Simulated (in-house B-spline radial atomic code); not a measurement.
# Binding energies in neutral neptunium

NIST's tabulated ground configuration is [Rn] 5f4 6d1 7s2; each binding energy is the energy of the ion with one electron taken from that subshell, relaxed, less that of the parent. Level of theory: Dirac-Hartree-Fock, average of configuration, Fermi nucleus of rms radius 5.74355 fm; calculated with a radial B-spline atomic code at the basis-set limit. Energies include first-order Breit, QED and recoil terms.

```tsv
subshell	X-ray name	binding energy (eV)	-ε (eV)	relaxation (eV)
2s	L1	22438.7	22610.4	65.2
2p1/2	L2	21606.5	21784.0	71.1
2p3/2	L3	17615.5	17740.5	64.8
3s	M1	5754.1	5814.7	37.9
3p1/2	M2	5378.2	5439.6	39.5
3p3/2	M3	4448	4495.8	36.0
4p1/2	N2	1343.7	1367.7	18.8
4p3/2	N3	1097.8	1117.2	17.0
5s	O1	349.3	359.1	8.6
5p1/2	O2	280.5	289.9	8.3
5p3/2	O3	222.4	230.1	7.4
6s	P1	57.48	60.49	2.78
6p1/2	P2	35.42	38.06	2.50
6p3/2	P3	25.53	27.52	1.96
5f	-	6.93	10.32	3.53
7s	-	5.33	5.60	0.26
6d	-	4.5	5.08	0.61
```

Relaxation = -ε minus the binding energy without Breit, QED and recoil terms.

Emission lines follow as differences of binding energies, with λ = 12398.42 eV·Å / E:

| line | holes | energy (eV) | wavelength (Å) |
| --- | --- | --- | --- |
| L1-M3 | 2s → 3p3/2 | 17990.7 | 0.68916 |
| L3-M1 | 2p3/2 → 3s | 11861.4 | 1.0453 |

Question: What does it cost to remove both a 6d and a 7s electron?

Answer: 15.884 eV, which is 6.058 eV more than the two single binding energies together.

Question: What does it cost to remove both a 3p3/2 and a 5p1/2 electron?

Answer: 4752.3 eV, which is 23.83 eV more than the two single binding energies together.

Question: What does it cost to remove both a 3s and a 5f electron?

Answer: 5775.6 eV, which is 14.6 eV more than the two single binding energies together.

Cost: 41 timed runs behind this took 1.6 to 2.2 s of wall time each (median 1.9 s), on one thread (processor not recorded).
